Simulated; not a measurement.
A made-up structure of C$_{2}$H$_{5}$BN (charge -1), closed shell:

```json
{"atom": "B1", "x (Å)": "-0.8062", "y (Å)": "1.5822", "z (Å)": "0.1165"}
{"atom": "C2", "x (Å)": "0.5072", "y (Å)": "0.9226", "z (Å)": "-0.1204"}
{"atom": "N3", "x (Å)": "1.0655", "y (Å)": "-0.2536", "z (Å)": "-0.0105"}
{"atom": "C4", "x (Å)": "0.0910", "y (Å)": "-1.2817", "z (Å)": "0.2243"}
{"atom": "H5", "x (Å)": "-1.5004", "y (Å)": "1.9766", "z (Å)": "-0.7939"}
{"atom": "H6", "x (Å)": "1.2201", "y (Å)": "1.7652", "z (Å)": "-0.2926"}
{"atom": "H7", "x (Å)": "0.5726", "y (Å)": "-2.2204", "z (Å)": "0.5278"}
{"atom": "H8", "x (Å)": "-0.5203", "y (Å)": "-1.5087", "z (Å)": "-0.6690"}
{"atom": "H9", "x (Å)": "1.9820", "y (Å)": "-0.6278", "z (Å)": "-0.2564"}
```

It is relaxed with PBE-D4/def2-SVPD and then PBE0-D4/def2-TZVPD. Atoms count as bonded within 1.22 times the sum of their covalent radii (H–H: 0.88 Å). The end point is not checked to be a true minimum.

Q: Does its bonding change? (A judgement: the text doesn't fix the answer.)

A: Computed: Yes. Formed: B1–C4; broken: none.

Where it ends: The first stage lowers the energy by 2.78 eV in 15 steps. It ends as C₂H₅BN ([BH]1[CH][NH][CH2]1), total charge -1:
B1  (-0.589, 0.719, -0.070)
C2  (0.805, 1.074, -0.276)
N3  (1.289, -0.304, -0.450)
C4  (-0.087, -0.826, -0.151)
H5  (-1.671, 1.263, 0.005)
H6  (1.489, 1.912, -0.435)
H7  (-0.107, -1.424, 0.775)
H8  (-0.448, -1.473, -0.966)
H9  (1.931, -0.587, 0.294)
(Å)

The highest PBE0 orbital of the anion lies well above zero, so the extra electron may be unbound in the gas phase.

Labels in which every atom is bracketed show which atoms are joined, not bond orders.

For scale, one of the runs: PBE0-D4/def2-TZVPD relaxation, 193 basis functions, launched by `dft run in.yaml --threads 2 --pin off --events-out ev --progress --plain --max-ram 4352MiB`. The run took about 31 s on 2 CPU threads of an Arm Neoverse V1 (shared host).
